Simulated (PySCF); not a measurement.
**Calculated properties of BH2(OiPr), `[H]B([H])OC(C)C`**

BH2(OiPr), C3H9BO.
Bonds: B1–O4, O4–C5, C5–C6, C5–C7. Hydrogens: H2, H3 on B1; H8 on C5; H9, H10, H11 on C6; H12, H13, H14 on C7.

**PBE0-D3(BJ)/def2-SVP geometry optimisation, gas phase (PySCF)**

```yaml
Rotational_constants_A_B_C: 7.649, 3.913, 2.936 GHz
```

CAM-B3LYP/def2-SVPD ground state and vertical TDDFT (core frozen in the response) (PySCF):

```yaml
Dipole_moment: 1.85 D
HOMO_energy: -9.94 eV
LUMO_energy: 0.72 eV
HOMO–LUMO_gap: 10.66 eV
Lowest_singlet_excitation: 6.30 eV (197 nm, f = 0.000)
Strongest_line_among_the_10_lowest_singlet_transitions: S3 at 8.22 eV (151 nm, f = 0.193)
Lowest_triplet_excitation_Tamm–Dancoff: 5.73 eV
Static_isotropic_polarisability: 57.6 au
Electronic_spatial_extent_⟨r²⟩_about_the_centre_of_nuclear_charge: 485 bohr²
```

**PBE0/pcSseg-1 ground state and GIAO shieldings, non-relativistic (PySCF)**

```yaml
Lowest_Hirshfeld_atomic_charge: -0.14 e on O4
Highest_Hirshfeld_atomic_charge: +0.15 e on B1
13C_chemical_shifts_computed_TMS_as_zero_by_class: 80.7 (C5), 26.5 (C6/C7) ppm
1H_chemical_shifts_computed_TMS_as_zero_by_class: 5.12 (H2/H3), 4.02 (H8), 1.29 (H9/H10/H11/H12/H13/H14) ppm
Isotropic_shieldings_of_nuclei_other_than_C_and_H_by_class: 55 (B1), 61 (O4) ppm
Mayer_bond_orders_between_heavy_atoms: B1–O4 1.29, O4–C5 0.82, C5–C6 1.04, C5–C7 1.04
```

B3LYP/pcJ-1 indirect spin-spin coupling, non-relativistic, gas phase; spin–dipole term left out for some pairs (PySCF):

```yaml
Largest_of_the_computed_one-bond_spin–spin_couplings_means_over_like_bonds: 11B–1H +152.1 (B1–H2 and 1 like it), 13C–1H +145.3 (C5–H8), 13C–1H +133.4 (C6–H9 and 5 like it), 13C–13C +41.3 (C5–C6 and 1 like it), 17O–13C +19.7 (O4–C5), 17O–11B -3.1 (O4–B1) Hz
```

delta-SCF UKS SCAN, pcX-2 on the ionised atom, pcseg-1 elsewhere, spin-free X2C (PySCF):

```yaml
Core_binding_energies: B1s 196.4 (B1), C1s 290.8 (C6/C7), C1s 292.4 (C5), O1s 538.7 (O4) eV
```

Monoisotopic mass (most abundant isotopes): 72.0746 u.

No computed singlet falls in the visible range (750 to 380 nm, 1.65 to 3.26 eV); S1 lies 3.04 eV above its blue end. S1 lies 4.36 eV below the HOMO–LUMO gap; its leading configuration is HOMO→LUMO, weight 0.95. The 10 singlets span 6.30 to 9.79 eV, and their oscillator strengths add up to 0.45. The rotational constants make it an asymmetric top with κ = (2B − A − C)/(A − C) = -0.59, nearer the prolate limit (−1). In atomic units the dipole is 0.73 e·bohr (1 au = 2.5417 D). The largest Löwdin shares of the HOMO are 0.33 on O4, 0.27 on B1, 0.16 on H3 and 0.14 on H2. The principal polarisabilities are 52.6, 54.0 and 66.2 au; their mean is the isotropic value. The polarisability is 8.54 Å³ as a volume (1 au = 0.148185 Å³), or 1.44 au for each of the 40 electrons.

 NMR classes are plain means over equivalent atoms (diastereotopic ones count apart unless rotation or inversion swaps them), as if these changed places fast; in this geometry the members of some classes differ.

For the core-ionisation job (SCAN ΔSCF), time: 28 s; peak memory 0.52 GiB. Hardware: Arm Neoverse V1, one thread, shared host.

One conformer stands for the species.
